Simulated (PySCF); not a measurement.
# Quadrupole couplings in Zr(C5H4F)Cl3 (F[c-]12->[Zr+]345([Cl])([Cl])([Cl])<-[cH]([cH]->3[cH]->41)[cH]->52, C$_{5}$H$_{4}$Cl$_{3}$FZr)

Geometry:
```json
{"atom": "Zr1", "x (Å)": "0.073", "y (Å)": "0.063", "z (Å)": "-1.358"}
{"atom": "C2", "x (Å)": "0.409", "y (Å)": "-1.095", "z (Å)": "0.875"}
{"atom": "F3", "x (Å)": "0.927", "y (Å)": "-2.308", "z (Å)": "0.896"}
{"atom": "C4", "x (Å)": "1.151", "y (Å)": "0.103", "z (Å)": "0.907"}
{"atom": "C5", "x (Å)": "0.207", "y (Å)": "1.163", "z (Å)": "0.846"}
{"atom": "C6", "x (Å)": "-1.090", "y (Å)": "0.604", "z (Å)": "0.758"}
{"atom": "C7", "x (Å)": "-0.968", "y (Å)": "-0.809", "z (Å)": "0.756"}
{"atom": "H8", "x (Å)": "2.234", "y (Å)": "0.186", "z (Å)": "0.975"}
{"atom": "H9", "x (Å)": "0.444", "y (Å)": "2.227", "z (Å)": "0.849"}
{"atom": "H10", "x (Å)": "-2.021", "y (Å)": "1.163", "z (Å)": "0.678"}
{"atom": "H11", "x (Å)": "-1.767", "y (Å)": "-1.545", "z (Å)": "0.688"}
{"atom": "Cl12", "x (Å)": "2.294", "y (Å)": "0.057", "z (Å)": "-2.133"}
{"atom": "Cl13", "x (Å)": "-0.947", "y (Å)": "1.941", "z (Å)": "-2.335"}
{"atom": "Cl14", "x (Å)": "-0.965", "y (Å)": "-1.794", "z (Å)": "-2.357"}
```

[PySCF integrals, density fitting: field gradients with picture change; PBE0/pcSseg-1 (x2c-TZVPall-2c with s functions decontracted on Zr), spin–orbit X2C-1e with SNSO screening, gas phase, finite nuclei, PBE0-D3(BJ)/def2-SVP geometry]

Quadrupole moments (barn): 91Zr -0.176, 35Cl -0.08165. Density functionals give field gradients at transition metals only roughly, most of all for d10 centres.

(1) Give Vzz, the asymmetry η and eQq/h.

(2) Where would the pure NQR of 35Cl at Cl12/Cl13/Cl14 lie?

(3) What do the heavy atoms' gradients become without picture change?

## Answers

(1) 
| nucleus | atoms | Vzz (au) | η | eQq/h (MHz) |
| --- | --- | --- | --- | --- |
| 91Zr | Zr1 | 0.494 | 0.03 | -20.4 |
| 35Cl | Cl12/Cl13/Cl14 | 0.673 | 0.54 | -12.91 |

(2) I = 3/2: ν = ½|eQq/h|(1 + η²/3)^½ = 7 MHz, an estimate for the free molecule; solids mostly lie some per cent lower.

(3) 
| atoms | with picture change | without |
| --- | --- | --- |
| Zr1 | 0.494 | 0.516 |

Vzz in au. Without picture change the untransformed operator acts on decoupled orbitals, whose amplitude near the nucleus is too large.

The PySCF run behind this (14 atoms in its input) took 14 min of wall time on one thread of AMD EPYC 7R43, with a peak memory of 2.2 GiB. The host was shared, so the time is rough.
